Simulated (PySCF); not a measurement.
C4H6BF. Atoms are numbered in the order given.

```xyz
12

C      1.1333    -2.2049     0.0000
C      0.3881    -1.2403     0.0000
B     -0.5474    -0.0380     0.0000
C     -2.1035    -0.2410     0.0000
C      0.0265     1.4248     0.0000
F      1.3925     1.5426     0.0000
H      1.7985    -3.0501     0.0000
H     -2.3985    -0.8426     0.8768
H     -2.6859     0.6920     0.0000
H     -2.3985    -0.8426    -0.8768
H     -0.3886     1.9592    -0.8799
H     -0.3886     1.9592     0.8799
```
Charge 0, spin multiplicity 1.

Geometry: PBE0-D3(BJ)/def2-SVP. This is a generated structure with no PubChem entry under its InChIKey; it may be hypothetical. The values are those of a single conformer.

The numbers are results of PBE/def2-TZVP in PySCF, not measurements.

ESP charges are fitted to the potential on shells at 1.4 to 2.0 van der Waals radii. Atomic charges (e):

```csv
atom,ESP fit,meta-Löwdin,Löwdin,Mulliken,IAO
C1,-0.30,-0.15,-0.03,-0.27,-0.17
C2,-0.23,-0.09,0.01,0.07,-0.11
B3,0.61,0.17,-0.50,-0.02,0.25
C4,-0.82,-0.45,-0.24,-0.40,-0.57
C5,-0.09,-0.02,-0.29,0.02,-0.10
F6,-0.21,-0.30,0.13,-0.21,-0.31
H7,0.29,0.18,0.13,0.17,0.21
H8,0.21,0.15,0.16,0.15,0.18
H9,0.17,0.12,0.14,0.12,0.15
H10,0.21,0.15,0.16,0.15,0.18
H11,0.08,0.13,0.16,0.11,0.16
H12,0.08,0.13,0.16,0.11,0.16
```

Computed Mayer and Wiberg (Löwdin basis) orders of the bonds:
| bond | Mayer | Wiberg |
|---|---|---|
| C1–C2 | 2.74 | 2.83 |
| C2–B3 | 1.16 | 1.24 |
| B3–C4 | 1.04 | 1.30 |
| B3–C5 | 1.07 | 1.23 |
| C5–F6 | 1.01 | 1.68 |
| C1–H7 | 0.99 | 0.91 |
| C4–H8 | 0.93 | 0.84 |
| C4–H9 | 0.95 | 0.86 |
| C4–H10 | 0.93 | 0.84 |
| C5–H11 | 0.91 | 0.82 |
| C5–H12 | 0.91 | 0.82 |
